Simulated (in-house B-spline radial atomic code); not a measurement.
**Ionising Ac⁸⁺ with different functionals**

Computed with a radial B-spline atomic code at the basis-set limit: scalar-relativistic (spin-free X2C) Hamiltonian, Fermi nucleus of rms radius 5.66974 fm, spin-polarised at highest spin, spherical fractional occupations for the functionals, and exact exchange of hybrids averaged over the configuration. The ionisation energy is the difference of two self-consistent energies, [Xe] 4f14 5d10 6s2 6p1 → [Xe] 4f14 5d10 6s2, without Breit or QED terms; ε is the level of the shell that loses the electron (its least bound occupied spin orbital). There is no spin-orbit coupling in this Hamiltonian.

```tsv
method	rung	ΔSCF (eV)	-ε(6p) (eV)
PBE0	global hybrid	?	?
B3LYP	global hybrid	108.83	103.79
TPSSh	global hybrid	108.20	102.76
BHandHLYP	global hybrid	108.58	105.48
r2SCAN0	global hybrid	108.23	103.93
B97-1	global hybrid	108.33	103.44
HSE06	range-separated hybrid	108.53	103.48
wB97X	range-separated hybrid	108.24	106.29
CAM-B3LYP	range-separated hybrid	?	?
LC-wPBE	range-separated hybrid	108.67	107.09
```

(1) What does CAM-B3LYP give?

(2) What does PBE0 give?

(3) Among the functionals, which spreads more, the ΔSCF values or the orbital energies?

(4) How do they compare with the NIST value?

## Answers

(1) ΔSCF 108.89 eV, and -ε(6p) = 105.67 eV.

(2) ΔSCF 108.51 eV, and -ε(6p) = 103.91 eV.

(3) The orbital energies: ΔSCF values span about 0.69 eV and the orbital energies 4.33 eV; here energy differences depend much less on the functional than eigenvalues do.

(4) NIST lists 114 eV ± 2.2 (tabulated theory, ground level to ground level). Errors run from -5.70 to -5.01 eV. The correlated functionals all miss on the same side by more than they spread, so the cause is common to them (spin-orbit coupling, Breit-QED terms, multiplet and fine-structure energies, or a listed next ion that isn't the cheapest removal here) and closeness doesn't rank the functionals.

Timing: 10 timed runs behind this took 0.65 to 3.6 s of wall time each (median 0.87 s), on one thread (processor not recorded).
